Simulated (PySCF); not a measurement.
Method: PySCF 2.14.0 with PBE-D3(BJ)/def2-TZVP // B3LYP-D3(BJ)/def2-TZVP. Gas-phase values, no solvent. One relaxed conformer stands for a flexible species; it need not be the lowest. Excitations are Tamm–Dancoff values on a coarser integration grid. The basis has no diffuse functions, so Rydberg states are missing or too high.

Reference species (SMILES): `CN[SiH2]N` (neutral, multiplicity 1).

- HOMO–LUMO gap: 5.35 eV
- T1 excitation (TDA): 5.23 eV
- HOMO: -5.25 eV

After one change: the HOMO–LUMO gap decreases by 0.67 eV; the T1 excitation (TDA) falls by 0.63 eV; the HOMO rises by 0.28 eV.

**Question.** Name the change that produced these shifts. The new species is one of these.
A) `NCN[SiH3]`
B) `NC(N)[SiH3]`
C) `NC[SiH2]N`

**Answer.** C, `NC[SiH2]N`
